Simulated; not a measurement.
The numbers below are computed, except where a source is named.
Species: Og. Configuration: [Rn] 5f14 6d9.75 7s2 7p6 7d0.25 (fractional occupations, a model configuration). Level of theory: scalar-relativistic Kohn-Sham, LDA (Slater exchange, Perdew-Wang correlation), spin-polarised, spherical densities, finite nucleus; open shells are filled with parallel spins first (spin-orbit coupling, left out, can overturn this in heavy ions); Fermi nuclear charge, rms radius 6.14 fm (estimated from 0.836 A^(1/3) + 0.57 fm) (a radial shooting solver on a logarithmic mesh with Libxc functionals).

Radial electron density D(r) = 4 pi r^2 rho(r):

r (bohr),D(r) (e/bohr),spin D(r)
0.001949,152.6,-0.00000150
0.002839,181.0,-0.00000183
0.004168,194.8,-0.00000194
0.006071,185.7,5.83e-07
0.008913,162.8,0.0000250
0.01298,162.3,0.000183
0.01906,211.0,0.00103
0.02776,252.4,0.00432
0.04075,216.1,0.0130
0.05936,209.8,0.0213
0.08645,252.5,0.00900
0.1269,183.8,0.00388
0.1848,198.3,0.0370
0.2714,132.1,0.000150
0.3953,86.30,0.0682
0.5803,69.93,0.00803
0.8452,34.99,0.133
1.241,17.99,0.269
1.807,7.801,0.0918
2.653,3.322,0.00586
3.864,0.8323,-0.000686
5.673,0.06911,0.00180
8.263,0.004576,0.00330
12.03,0.007308,0.00730
17.67,0.01403,0.0140
25.73,0.009474,0.00947
37.78,0.0008571,0.000857

D(r) has 6 maxima, at r = 0.00434, 0.0282, 0.0837, 0.195, 0.446, 19.4 bohr, and minima at 0.0110, 0.0506, 0.142, 0.368, 8.81 bohr, inside which lie 1.76, 10.37, 30.17, 62.95, 117.76 electrons.

Time and hardware: the calculation behind this took 0.63 s (wall time) on one thread (processor not recorded).
